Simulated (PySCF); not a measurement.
## [Ru(NCH)6]2+: what the settings change

[Ru(NCH)6]2+: Ru(II) (d6), charge +2. The structure is a PBE0-D3(BJ)/def2-SVP, IEF-PCM water geometry optimised for multiplicity 1; coordination octahedral, point group Oh, metal–donor distances 2.00 Å.

The d shell alone is too small an active space for [Ru(NCH)6]2+ (an active orbital has only 0.62 squared overlap with the free ion's shell): its levels, fitted parameters, g values and moments show what this model gives and aren't sound predictions.

```
19

Ru    0.0000    0.0000    0.0000
N     1.9951    0.0000    0.0000
C     3.1432    0.0000    0.0000
H     4.2292    0.0000    0.0000
N    -1.9951    0.0000    0.0000
C    -3.1432    0.0000    0.0000
H    -4.2292    0.0000    0.0000
N     0.0000    1.9951    0.0000
C     0.0000    3.1432    0.0000
H     0.0000    4.2292    0.0000
N     0.0000   -1.9951    0.0000
C     0.0000   -3.1432    0.0000
H     0.0000   -4.2292    0.0000
N     0.0000    0.0000    1.9951
C     0.0000    0.0000    3.1432
H     0.0000    0.0000    4.2292
N     0.0000    0.0000   -1.9951
C     0.0000    0.0000   -3.1432
H     0.0000    0.0000   -4.2292
```

Method (PySCF 2.14, density fitting): CASSCF(6,5) with orbitals averaged over all microstates of the shell, strongly contracted NEVPT2 on the averaged canonical orbitals; basis x2c-TZVPall on the metal, x2c-SVPall elsewhere; spin-free X2C; IEF-PCM water; spin-orbit coupling by state interaction with the mean-field operator over all roots.

Base run: NEVPT2 ground state 1A1g, next 3T1g at 32776, then 3T2g at 36769 cm⁻¹, 10Dq(CASSCF) 35742, B(CASSCF) 687, ζ 957 cm⁻¹, μeff(300 K) 0.36 μB.

What happens with orbitals averaged over the highest spin alone?

NEVPT2 ground state 1A1g, next 3T1g at 31735, then 3T2g at 35784 cm⁻¹, 10Dq(CASSCF) 35710, B(CASSCF) 717, ζ 977 cm⁻¹, μeff(300 K) 0.38 μB.

NEVPT2 lifts 1T1g from 32451 to 37900 cm⁻¹; on the d shell alone it tends to overshoot states that fill the eg-type orbitals.

Run times: of two timed runs behind this (inputs of 19 atoms), the shorter needed 52 s of wall time and the longer 57 s, on one thread of Arm Neoverse V2. The hosts were shared, so the times are rough.
